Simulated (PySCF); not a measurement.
C₆H₆N₂.
Bonds: C1–N2 (double), N2–C3, C3–C4 (aromatic), C4–C5 (aromatic), C5–C6 (aromatic), C6–C7 (aromatic), C7–N8 (aromatic), C3–N8 (aromatic). Hydrogens: H9, H10 on C1; H11 on C4; H12 on C5; H13 on C6; H14 on C7.

A linear-response calculation (PySCF, def2-SVPD basis, gas phase, vertical, core orbitals frozen in the response) gave these numbers; the functional is withheld.

Orbital energies (eV): HOMO-3 -8.45, HOMO-2 -7.81, HOMO-1 -7.65, HOMO -7.24, LUMO -1.68, LUMO+1 -0.77, LUMO+2 0.68.

```json
{"state": "S1", "E (eV)": "4.19", "f": "0.016", "main configurations (H = HOMO, L = LUMO)": "H-1→L (45%), H→L (34%), H-2→L (18%)"}
{"state": "S2", "E (eV)": "4.51", "f": "0.0025", "main configurations (H = HOMO, L = LUMO)": "H-2→L (66%), H-1→L (31%)"}
{"state": "S3", "E (eV)": "4.95", "f": "0.191", "main configurations (H = HOMO, L = LUMO)": "H→L (50%), H-1→L (18%), H→L+1 (12%)"}
{"state": "S4", "E (eV)": "5.21", "f": "0.0064", "main configurations (H = HOMO, L = LUMO)": "H-1→L+1 (68%), H-2→L+1 (18%), H→L+1 (10%)"}
{"state": "S5", "E (eV)": "5.52", "f": "0.115", "main configurations (H = HOMO, L = LUMO)": "H→L+1 (44%), H-3→L (27%), H→L (9%)"}
{"state": "S6", "E (eV)": "5.80", "f": "0.016", "main configurations (H = HOMO, L = LUMO)": "H-2→L+1 (65%), H-1→L+1 (16%), H-3→L (15%)"}
```

Triplets, Tamm–Dancoff:

| state | E (eV) | λ (nm) | main configurations (H = HOMO, L = LUMO) |
| --- | --- | --- | --- |
| T1 | 3.36 | 368.7 | H→L (87%) |
| T2 | 3.74 | 331.4 | H-1→L (54%), H-2→L (32%) |
| T3 | 3.99 | 310.5 | H-2→L (52%), H-1→L (31%) |
| T4 | 4.27 | 290.1 | H→L+1 (71%), H-3→L+1 (10%) |

Vertical ionisation energy by ΔSCF with the same functional: 9.05 eV. Mean static polarisability: 86.0 au.

Question: Which of these was used?
A. HF
B. PBE0
C. CAM-B3LYP
D. PBE

Answer: B. PBE0 is a global hybrid with 25% exact exchange. In this run −ε(HOMO) = 7.24 eV differs from the ΔSCF value by -1.81 eV, and S1 differs from the orbital gap of 5.56 eV by -1.37 eV. The ratio −ε(HOMO)/IP is 0.80. Small neutral molecules mostly give 0.7 to 0.83 with PBE0, 0.5 to 0.7 with PBE, 0.85 to 0.93 with CAM-B3LYP; Hartree–Fock can't fall below 1, since the ion's relaxation only lowers the ΔSCF value. The other options: PBE, a GGA without exact exchange; HF, time-dependent Hartree–Fock, 100% exact exchange; CAM-B3LYP, range-separated, 19% exact exchange at short range and 65% at long range (ω = 0.33 bohr⁻¹).

The calculation used PySCF, TDDFT PBE0/def2-SVPD, vertical, gas phase, core orbitals frozen in the response. Geometry: PBE0-D3(BJ)/def2-SVP, one conformer, isolated molecule.

The values belong to the conformer `[CH2:1]=[N:2][c:3]1[cH:4][cH:5][cH:6][cH:7][n:8]1`: C1–N2–C3–C4 -168°.

Time and hardware: the TDDFT PBE0/def2-SVPD run behind this (14 atoms in its input) took 3.7 min on one thread (processor not recorded).
